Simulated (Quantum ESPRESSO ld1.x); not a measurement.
Results of a calculation; reference values are marked as such.
Cf45+, configuration [Kr] 4d10 4f7 (the NIST ground configuration). Code: ld1.x of Quantum ESPRESSO 7.5. Model: scalar-relativistic Kohn-Sham, revPBE, spin-unpolarised, spherical densities, point nucleus.

Unscreened Slater integrals over Kohn-Sham orbitals (hartree). Empty in this configuration: 5s.

integral     value
F0(4f,4f)   3.1989
F2(4f,4f)   1.7087
F4(4f,4f)   1.1188
F6(4f,4f)  0.81984
F0(4f,4d)   3.0454
F2(4f,4d)   1.5178
F4(4f,4d)  0.98562
G1(4f,4d)   1.5540
G3(4f,4d)   1.0736
G5(4f,4d)  0.78931
F0(4f,4p)   3.0619
F2(4f,4p)   1.5470
G2(4f,4p)   1.2307
G4(4f,4p)  0.90283
F0(4f,4s)   3.1833
G3(4f,4s)   1.1469
F0(4f,5s)   2.1240
G3(4f,5s)  0.23139
F0(4d,4d)   2.9630
F2(4d,4d)   1.5103
F4(4d,4d)   1.0269
F0(4d,4p)   2.9745
F2(4d,4p)   1.5240
G1(4d,4p)   1.9045
G3(4d,4p)   1.2162
F0(4d,4s)   3.0750
G2(4d,4s)   1.5296
F0(4d,5s)   2.0955
G2(4d,5s)  0.25637
F0(4p,4p)   2.9940
F2(4p,4p)   1.5578
F0(4p,4s)   3.0940
G1(4p,4s)   2.0573
F0(4p,5s)   2.1007
G1(4p,5s)  0.22020
F0(4s,4s)   3.2100
F0(4s,5s)   2.1320
G0(4s,5s)  0.15702
F0(5s,5s)   1.7736

Derived for the open shells (J is the average intra-shell exchange parameter used in DFT+U). 4f: F4/F2 = 0.655, F6/F2 = 0.480, J = (286 F2 + 195 F4 + 250 F6)/6435 = 0.1417 hartree.

Cost: the calculation behind this needed 0.77 s on one thread of Intel Xeon at 2.6 GHz. The host was shared with other jobs.
